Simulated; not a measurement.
All-electron atom: Pu2+ in [Rn] 5f6.

Calculated with a radial shooting solver on a logarithmic mesh with Libxc functionals: Dirac Kohn-Sham, PBE, spin-unpolarised, spherical densities, finite nucleus; open shells are shared between the two j in proportion to 2j + 1; Fermi nuclear charge, rms radius 5.8948 fm.

Energy parts (Ry):
total: -59337.9830
kinetic: 73409.6515
electron-nucleus: -153745.4362
Hartree: 21993.4858
exchange-correlation: -995.6841

Orbitals (lengths in bohr, moments of r in powers of bohr):
orbital	occ.	eigenvalue (Ry)	<r>
1s1/2	2	-8958.177	0.01323
2s1/2	2	-1687.597	0.05470
2p1/2	2	-1630.511	0.04413
2p3/2	4	-1317.346	0.05463
3s1/2	2	-429.5881	0.1425
3p1/2	2	-403.1491	0.1336
3p3/2	4	-330.5866	0.1525
3d3/2	4	-288.2912	0.1313
3d5/2	6	-273.7410	0.1369
4s1/2	2	-111.4383	0.3092
4p1/2	2	-99.35478	0.3070
4p3/2	4	-80.23241	0.3439
4d3/2	4	-60.88977	0.3398
4d5/2	6	-57.39541	0.3507
4f5/2	6	-31.94888	0.3379
4f7/2	8	-31.02125	0.3433
5s1/2	2	-25.59094	0.6404
5p1/2	2	-20.80862	0.6642
5p3/2	4	-16.16878	0.7437
5d3/2	4	-9.13431	0.8284
5d5/2	6	-8.44447	0.8566
6s1/2	2	-4.55554	1.421
6p1/2	2	-3.17821	1.590
6p3/2	4	-2.44876	1.836
5f5/2	2.57143	-1.15143	1.365
5f7/2	3.42857	-1.07546	1.413

The highest occupied level is 5f7/2 at -14.632 eV. The electron density at the nucleus is 7.244e+06 e/bohr^3. Summed over all electrons, <r^2> = 57.13 bohr^2, which gives a Langevin (diamagnetic) susceptibility term of -45.2 x 10^-6 cm^3/mol.

Run on one thread of a shared host, so times are rough (Arm Neoverse N1): 0.26 s of CPU time, 0.26 s wall, 15 iterations on 2299 mesh points.
